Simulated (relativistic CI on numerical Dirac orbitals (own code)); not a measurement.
Inner-shell lines of Rg⁹³⁺

Computed by Dirac-Coulomb-Breit CI, orbitals from a KLI potential per configuration, model QED (radiative potential, 1s self-energy scaled to tabulated hydrogen-like ionisation energies up to Z = 110 and extrapolated), valence Slater integrals scaled by 0.85 (own radial code, finite nucleus).

Configurations in the expansion (outside the closed core 1s2 2s2 3s2 3p6): 2p⁶, 2p⁵3d, 2p⁵4s, 2p⁵4d. Levels of other configurations are missing.

The table holds the strongest lines. The upper levels have an inner-shell vacancy. Auger decay, open to those above the ionisation limit, is not computed, and radiative decays to configurations outside the model are missing too. Absolute energies can be off by a few tenths of a per cent, and at this charge the scaling can make term splittings too narrow, so close lines can change order. LS names give the leading component, which can be well under half, for lower levels too. Brackets number the levels in order of energy.

```csv
λ (Å),Upper,Lower,A (s⁻¹),gA (s⁻¹)
0.590946,2p⁵3d ³P°1 [4],2p⁶ ¹S0 [1],1.16e+15,3.48e+15
0.575455,2p⁵3d ¹P°1 [9],2p⁶ ¹S0 [1],1.37e+16,4.11e+16
0.472382,2p⁵4s ¹P°1 [11],2p⁶ ¹S0 [1],3.94e+14,1.18e+15
0.447851,2p⁵4d ³P°1 [14],2p⁶ ¹S0 [1],3.66e+14,1.10e+15
0.444243,2p⁵4d ¹P°1 [19],2p⁶ ¹S0 [1],4.58e+15,1.37e+16
0.396001,2p⁵3d ³D°1 [21],2p⁶ ¹S0 [1],9.77e+15,2.93e+16
0.339138,2p⁵4s ³P°1 [24],2p⁶ ¹S0 [1],1.08e+14,3.25e+14
0.326197,2p⁵4d ³D°1 [27],2p⁶ ¹S0 [1],3.78e+15,1.13e+16
```

Cost: the run behind this took 0.12 s of wall time on one thread (processor not recorded).
